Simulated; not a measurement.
A nudged elastic band was laid between two geometries of BClF2 + H2 (6 atoms, charge 0, multiplicity 1).

All numbers below come from an electronic-structure code, RKS PBE-D4/def2-SVP.

```yaml
movable_images: 7
climbing_image: yes
spring: 5.0 eV/Å²
optimiser: quadratic models (default)
start_path: through a guess of the saddle point
force_threshold: 0.03 eV/Å
iteration_limit: 60
end_points: relaxed
```

First end point:

```xyz
6
Properties=species:S:1:pos:R:3
B -0.025 0.472 -0.035
F -0.021 0.810 1.245
F 1.126 0.226 -0.638
Cl -1.532 0.376 -0.925
H -0.251 -2.371 0.775
H -0.106 -2.017 1.442
```

Last end point:

```xyz
6
Properties=species:S:1:pos:R:3
B -0.073 -0.446 -0.410
F -0.056 -0.021 1.856
F 1.097 0.134 -0.639
Cl -1.552 0.386 -0.890
H -0.115 -1.619 -0.092
H -0.110 -0.940 2.038
```

(1) Which bonds break or form, and what moves?

(2) What energy profile does the band end with?

(3) What is the geometry of the highest image?

(4) What are the harmonic wavenumbers there?

The band took 43 iterations and of the order of 2.8 core-minutes.

Results:

(1) Bonds broken: B1–F2, H5–H6. Bonds formed: B1–H5, F2–H6. BClF2 + H2 becomes BClFH + FH.

(2) The forces met the threshold. The highest image is number 6 of 0 to 8, 1.76 eV above the first end and 0.45 eV above the last; the last end lies 1.31 eV above the first. A vibrational analysis at the climbing image gives one clearly imaginary mode, 956i cm⁻¹: a first-order saddle point. The orbitals stay closed-shell, which can raise the energy where a bond breaks towards radicals; this wasn't checked here.

```
image  path coordinate (Å)  energy (eV)  B1–F2 (Å)  H5–H6 (Å)  B1–H5 (Å)
    0                 0.00         0.00       1.32       0.77       2.96
    1                 0.33         0.01       1.32       0.77       2.68
    2                 0.66         0.05       1.33       0.77       2.38
    3                 0.98         0.18       1.33       0.77       2.09
    4                 1.31         0.51       1.36       0.78       1.78
    5                 1.64         1.24       1.46       0.88       1.51
    6                 1.97         1.76       1.64       1.10       1.34
    7                 2.50         1.38       2.08       1.60       1.23
    8                 3.03         1.31       2.31       2.24       1.22
```

(3) 
```xyz
6
Properties=species:S:1:pos:R:3
B -0.069 -0.280 -0.013
F -0.072 0.063 1.595
F 1.116 0.071 -0.516
Cl -1.569 0.260 -0.789
H -0.118 -1.578 0.314
H -0.097 -1.041 1.272
```

(4) 956i, 258, 341, 434, 679, 794, 937, 1107, 1273, 1356, 1919, 2173 cm⁻¹.

Time of the run: 2.8 min on 1 thread of AMD EPYC 9R45 96-Core Processor (Zen 5), on a shared host, peak memory 0.14 GiB.
